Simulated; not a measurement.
Gas-phase electronic energies from the program, PBE0-D4/def2-TZVP geometries. CBS: MP2 limit from def2 TZ/QZ plus the TZ coupled-cluster correction, frozen cores. This one scheme is used for every species. Functionals use def2-TZVPP. One conformer a species, not always the lowest.

Reaction (substitution at a C–O bond): `CC(F)OC(F)F` + `BO` → `BOC(C)F` + `OC(F)F`

`CC(F)OC(F)F`:

Cartesian coordinates in Å:
```
C -0.762 1.113 -1.129
C -0.609 0.022 -0.114
F -1.664 0.058 0.762
O 0.573 0.248 0.614
C 1.235 -0.844 1.065
F 1.707 -1.588 0.033
F 0.440 -1.663 1.780
H -1.713 1.000 -1.650
H -0.738 2.082 -0.630
H 0.052 1.063 -1.854
H -0.594 -0.978 -0.557
H 2.073 -0.512 1.679
```

`BO`:

```xyz
5

B     0.216   -0.104    0.346
O    -0.877    0.041   -0.429
H     0.046   -0.558    1.440
H     1.302    0.212   -0.061
H    -0.687    0.409   -1.295
```

`BOC(C)F`:

Cartesian coordinates in Å:
```
B -1.075 1.696 -0.245
O -0.094 0.934 0.278
C -0.159 -0.462 0.244
C 1.197 -1.037 -0.034
F -0.588 -0.877 1.480
H -0.952 2.879 -0.139
H -2.005 1.177 -0.798
H -0.920 -0.780 -0.479
H 1.152 -2.126 -0.002
H 1.904 -0.681 0.717
H 1.540 -0.724 -1.021
```

`OC(F)F`:

Cartesian coordinates in Å:
```
O -0.864 -0.642 0.165
C 0.078 0.232 -0.234
F 1.255 -0.390 -0.490
F 0.348 1.145 0.731
H -0.554 -1.092 0.962
H -0.263 0.746 -1.134
```

```tsv
level	ΔE (kcal/mol)	difference from CCSD(T)/CBS
PBE-D4	-0.9	-0.4
r2SCAN-D4	-0.4	0.1
PBE0-D4	-0.9	-0.4
ωB97M-V	-0.4	0.1
PBE	-1.2	-0.7
r2SCAN	-0.5	0.0
PBE0	-1.2	-0.7
HF/def2-QZVPP	-1.4	-0.9
MP2/CBS(def2)	-0.6	-0.1
CCSD/CBS(def2)	-0.7	-0.2
CCSD(T)/CBS	-0.5	0
```

Largest T1 diagnostic among the species: 0.014.

In def2-TZVPP, CCSD(T) changes the Hartree–Fock value by +0.9 kcal/mol (the triples alone add +0.2 kcal/mol) and MP2 changes it by +0.8 kcal/mol.

CCSD(T)/CBS has its own doubt, a few kJ/mol and more with outer-core shells, so smaller differences from it don't rank the levels.

Wall-clock times of runs on species here (5 to 12 atoms): PBE-D4/def2-TZVPP single point (4 runs), 0.75 to 2.2 s each on 2 to 4 threads, plus one NVIDIA H100 GPU for one of the runs; B97M-V/def2-TZVPP single point (2 runs), 2.5 to 3.9 s each on 2 threads; CCSD(T)/def2-TZVPP single point (4 runs), 2.5 to 92 s each on 2 to 4 threads, plus one NVIDIA H100 GPU for one of the runs; CCSD(T)/def2-QZVPP single point, 37 s on 2 threads. They ran on AMD EPYC 7R13 or Arm Neoverse V2 (where recorded). Some hosts and some GPUs were shared, and the program was a development build.
